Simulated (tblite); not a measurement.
Compound: C5H13N2 (doublet state).
SMILES with atom numbers: `[CH3:1][CH2:2][CH2:3][NH:4][CH2:5][CH:6][NH2:7]` (hydrogens: H8, H9, H10 on C1; H11, H12 on C2; H13, H14 on C3; H15 on N4; H16, H17 on C5; H18 on C6; H19, H20 on N7)

Computed with GFN2-xTB (tblite), gas phase: L-BFGS steps from a force-field or distance-geometry start until the largest atomic force falls under 0.01 eV/Å.

Step 62: E = -628.3652 eV
```
atom  x, y, z in Å  |  force x, y, z in eV/Å
C1     -3.1484    0.1769    0.2134   -0.040   0.003  -0.010
C2     -1.8823   -0.6278   -0.0511   -0.009   0.018   0.006
C3     -0.6998    0.2569   -0.4445    0.000  -0.008   0.003
N4      0.3782   -0.5742   -0.9447    0.014   0.004   0.020
C5      1.5936    0.1507   -1.3593   -0.001  -0.014   0.004
C6      2.4563    0.6628   -0.2680   -0.023   0.042   0.015
N7      3.1460   -0.2613    0.5262   -0.010   0.015   0.001
H8     -3.9371   -0.4744    0.5844   -0.002   0.015  -0.009
H9     -2.9707    0.9552    0.9526    0.039  -0.024   0.023
H10    -3.4996    0.6525   -0.6993    0.018   0.009  -0.017
H11    -1.6212   -1.1956    0.8458    0.019  -0.004  -0.017
H12    -2.0599   -1.3416   -0.8585   -0.001   0.020   0.023
H13    -0.9935    0.9287   -1.2592   -0.008  -0.012   0.034
H14    -0.4036    0.8776    0.4193   -0.012   0.006  -0.025
H15     0.6326   -1.2567   -0.2352    0.011   0.005   0.003
H16     2.1552   -0.5652   -1.9723    0.037  -0.003  -0.016
H17     1.2720    0.9785   -1.9959   -0.002  -0.021  -0.015
H18     2.2339    1.5995    0.2168   -0.027  -0.044  -0.005
H19     3.8849    0.1441    1.0839   -0.007   0.001   0.018
H20     3.4584   -1.0759    0.0133    0.006  -0.007  -0.035
```

Step 63: E = -628.3657 eV
```
atom  x, y, z in Å  |  force x, y, z in eV/Å
C1     -3.1484    0.1773    0.2132   -0.029   0.008   0.001
C2     -1.8824   -0.6280   -0.0506   -0.012   0.014  -0.003
C3     -0.6997    0.2558   -0.4444    0.004  -0.001   0.002
N4      0.3787   -0.5749   -0.9445    0.009  -0.004   0.014
C5      1.5942    0.1500   -1.3593   -0.006  -0.015  -0.004
C6      2.4547    0.6634   -0.2670   -0.013   0.019  -0.007
N7      3.1476   -0.2605    0.5246   -0.019   0.009   0.011
H8     -3.9374   -0.4727    0.5852   -0.004   0.010  -0.009
H9     -2.9696    0.9559    0.9515    0.038  -0.018   0.032
H10    -3.5002    0.6536   -0.6989    0.024   0.001  -0.020
H11    -1.6202   -1.1977    0.8452    0.005   0.005  -0.028
H12    -2.0611   -1.3387   -0.8602    0.002   0.003   0.026
H13    -0.9950    0.9281   -1.2574   -0.005  -0.006   0.012
H14    -0.4022    0.8765    0.4179   -0.011   0.016  -0.001
H15     0.6327   -1.2556   -0.2333    0.016  -0.003   0.001
H16     2.1576   -0.5657   -1.9716    0.024   0.003  -0.008
H17     1.2718    0.9771   -1.9966    0.002  -0.024  -0.013
H18     2.2277    1.5987    0.2168   -0.020  -0.031   0.016
H19     3.8848    0.1429    1.0854   -0.005   0.014   0.019
H20     3.4611   -1.0746    0.0116    0.001   0.000  -0.041
```

Problem. Estimate the geometry and energy of step 64. (The exact step hangs on the optimiser's Hessian estimate; all steps are aligned on step 63, rigid shifts and turns removed.)

Solution. E = -628.3662 eV, largest force 0.046 eV/Å
```
atom  x, y, z in Å  |  force x, y, z in eV/Å
C1     -3.1490    0.1773    0.2134   -0.015   0.009   0.004
C2     -1.8819   -0.6270   -0.0491   -0.009   0.004  -0.008
C3     -0.6996    0.2561   -0.4445    0.006   0.005   0.002
N4      0.3783   -0.5751   -0.9454    0.003  -0.010   0.006
C5      1.5947    0.1486   -1.3596   -0.008  -0.012  -0.013
C6      2.4528    0.6632   -0.2662    0.000  -0.005  -0.027
N7      3.1481   -0.2601    0.5238   -0.021   0.004   0.019
H8     -3.9394   -0.4736    0.5819    0.006   0.017  -0.012
H9     -2.9696    0.9534    0.9539    0.025  -0.013   0.036
H10    -3.4979    0.6566   -0.6986    0.026  -0.007  -0.010
H11    -1.6174   -1.1969    0.8462   -0.010   0.009  -0.029
H12    -2.0600   -1.3368   -0.8590   -0.002  -0.015   0.019
H13    -0.9972    0.9286   -1.2557   -0.001  -0.001  -0.011
H14    -0.4004    0.8775    0.4159   -0.007   0.022   0.020
H15     0.6314   -1.2555   -0.2338    0.020  -0.010   0.005
H16     2.1599   -0.5667   -1.9715    0.010   0.006   0.004
H17     1.2725    0.9749   -1.9979    0.003  -0.020  -0.015
H18     2.2229    1.5971    0.2165   -0.021  -0.008   0.037
H19     3.8836    0.1429    1.0872   -0.007   0.018   0.014
H20     3.4630   -1.0734    0.0103    0.000   0.006  -0.041
```

The energy changes by -0.0004 eV. The first-order estimate −F·Δx gives -0.0006 eV and the mean of the old and new forces, exact on a quadratic surface, -0.0004 eV. The step makes an angle of 64° with the force vector and moves no atom by more than 0.005 Å.

What follows is the cost of the whole relaxation. On an Arm Neoverse V1 with one thread, shared host with 32 logical CPUs at a one-minute load of 9.1, this took 0.7 s.
